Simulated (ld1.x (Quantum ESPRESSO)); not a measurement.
# Plane-wave convergence, PAW potential for V

```
Element                 : V (Z = 23)
Generator               : ld1.x (Quantum ESPRESSO) 7.5
Type                    : PAW
Functional              : PBE
Relativity              : scalar-relativistic
Frozen core             : [Ne] 3s2
Valence charge          : 11
Reference configuration : 3p6 3d3 4s2 4p0
Partial waves           : 4s (bound): rcut 2.35, rcutus 2.50 bohr; 4s channel at 0.4 Ry: rcut 2.35, rcutus 2.50 bohr; 3p (bound): rcut 1.55, rcutus 2.05 bohr; 4p (bound, empty): rcut 1.55, rcutus 2.05 bohr; 3d (bound): rcut 1.90, rcutus 2.55 bohr; 3d channel at 2.8 Ry: rcut 1.90, rcutus 2.55 bohr
Local potential         : all-electron potential smoothed inside 2.55 bohr (lloc = -1)
Core correction         : Bessel-smoothed model core inside 0.95 bohr
Augmentation charge     : BESSEL, radius 1.55 bohr
```

The pseudo-atom Hamiltonian at the reference potential is diagonalised in spherical Bessel functions j_l(qr) that vanish at 20 bohr, with q² up to the cutoff. All-electron valence levels (Ry): 4s -0.3456, 3p -3.2370, 4p -0.1061, 3d -0.3796.

Problem. How do the lowest levels (Ry) of each channel move with the cutoff, and are there ghosts?

Solution.

```tsv
cutoff (Ry)	s #1	p #1	p #2	d #1	f #1	Σ f·Δε (mRy)
8	-0.3457	-3.1097	-0.0576	-0.2615	0.1065	1118.6
10	-0.3457	-3.1792	-0.0617	-0.3524	0.1065	428.1
15	-0.3458	-3.2317	-0.0691	-0.3788	0.1065	34.2
18	-0.3458	-3.2354	-0.0730	-0.3793	0.1065	10.2
25	-0.3458	-3.2366	-0.0934	-0.3795	0.1065	2.6
30	-0.3458	-3.2368	-0.1040	-0.3796	0.1065	1.2
40	-0.3458	-3.2369	-0.1055	-0.3796	0.1065	0.3
45	-0.3458	-3.2369	-0.1059	-0.3796	0.1065	0.3
400	-0.3458	-3.2370	-0.1062	-0.3796	0.1065	0.0
```

Result: no extra level below or beside the all-electron valence levels (s, p, d, f tested); 10 mRy is reached at 21 Ry and 1 mRy at 35 Ry.

The cutoffs count occupied waves only; the empty 4p level needs 30 Ry at the loose tolerance. Test run stopped at test 1 of 7 (negative rho).

The run behind this took 2.2 s (wall time) on one thread (processor not recorded).
